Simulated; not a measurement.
A set of 12 reactions (substitution), with CCSD(T)/CBS values in kJ/mol:

| reaction | ΔE |
| --- | --- |
| `C/C=C(\F)[SiH3]` + H₂Se → `C/C=C(\F)[SeH]` + SiH₄ | 39.6 |
| `[SiH3]NCS` + H–F → `FCN[SiH3]` + H₂S | 5.7 |
| `N/C=C/CS` + H₂S → `N/C=C\S` + CH₃SH | 1.1 |
| `BC(F)CC` + `C=N` → `BC(F)CN=C` + CH₄ | 7.9 |
| `O=CC#CF` + H₂Se → `O=C[SeH]` + `C#CF` | -8.7 |
| `CCCN` + `C[NH][AlH2]` → `CC[N](C)[AlH2]` + CH₃NH₂ | 32.2 |
| `SC[CH2][SnH3]` + `NBF` → `FBN[CH2][SnH3]` + CH₃SH | 43.1 |
| `CC(C)C(C)S` + H–F → `CC(F)S` + `CCC` | 43.9 |
| `BCOCO` + H₂Se → `OC[SeH]` + `BCO` | 6.7 |
| `COC(=N)O` + `C=N` → `C=NC(=N)OC` + H₂O | -13.3 |
| `[GeH3][CH]1C=N1` + H–F → `FC1C=N1` + GeH₄ | 41.2 |
| `C=CC(=C)CC` + `COB(N)O` → `COB(N)OC` + `C=CC(=C)C` | 53.8 |

Program: an electronic-structure code. Geometries: PBE0-D4/def2-TZVP. ΔE: electronic, gas phase. CBS: MP2 limit from def2 TZ/QZ plus the TZ coupled-cluster correction, frozen cores. This one scheme is used for every species. Double bonds are as drawn, so ΔE can hold a change between cis and trans. DFT in def2-TZVPP. B3LYP here is the variant with VWN-RPA as its local correlation; programs differ in this. def2 core potentials past Kr. For Ge, Se, Sn outer-core shells are correlated without core-valence functions, which leaves a few kJ/mol of doubt a bond. Scalar relativity is left out up to krypton. Each species was taken in one conformer, which may not be the lowest. Close contacts that the SMILES don't draw, and that count in the energies: O···B 1.68 Å in `BCO`.

Q: Give the mean, mean absolute and largest difference (level minus CCSD(T)/CBS, kJ/mol) for: PBE0-D4, B3LYP-D4, ωB97X-V, ωB97M-V, r2SCAN, PBE0, HF/def2-TZVPP, MP2/def2-TZVPP, SCS-MP2/def2-TZVPP, CCSD(T)/def2-TZVPP, HF/def2-QZVPP, MP2/def2-QZVPP, HF/CBS(def2), CCSD/CBS(def2). (Estimate.)

A: Computed: 
```csv
level,mean,mean absolute,largest
PBE0-D4,-4.1,5.9,-17.4
B3LYP-D4,-5.9,8.2,-23.6
ωB97X-V,-4.8,8.8,-24.5
ωB97M-V,-3.8,6.4,-19.7
r2SCAN,-7.0,8.9,-27.8
PBE0,-5.6,8.3,-26.5
HF/def2-TZVPP,-3.5,18.4,-46.5
MP2/def2-TZVPP,1.0,4.2,10.8
SCS-MP2/def2-TZVPP,-0.9,2.4,-6.6
CCSD(T)/def2-TZVPP,-1.1,2.8,-6.8
HF/def2-QZVPP,-3.6,18.4,-46.4
MP2/def2-QZVPP,1.7,5.0,13.1
HF/CBS(def2),-3.6,18.4,-46.4
CCSD/CBS(def2),0.4,2.6,6.7
```

The largest T1 diagnostic in the set is 0.015, for `O=CC#CF` (customary mark 0.02).

CCSD(T)/CBS is a level of theory with its own doubt, and the functionals carry their triple-zeta basis error, so these figures describe this set and don't rank the functionals.

Wall-clock times of runs on species here (2 to 18 atoms): PBE0-D4/def2-TZVPP single point (41 runs), 0.15 to 11 s each on 2 to 8 threads, plus one NVIDIA H100 GPU for 2 of the runs; B97M-V/def2-TZVPP single point (33 runs), 0.45 to 17 s each on 2 to 8 threads, plus one NVIDIA H100 GPU for 2 of the runs; PBE0-D4/def2-TZVP relaxation (41 runs), 0.6 s to 1.7 min each on 2 to 8 threads, plus one NVIDIA H100 GPU for 2 of the runs; PBE0-D4/def2-TZVP vibrational analysis (32 runs), 0.8 s to 4.3 min each on 2 to 8 threads, plus one NVIDIA H100 GPU for one of the runs. They ran on various AMD EPYC, Arm Neoverse and Intel Xeon processors (where recorded). Some hosts and some GPUs were shared, so the times are rough. The program was a development build.
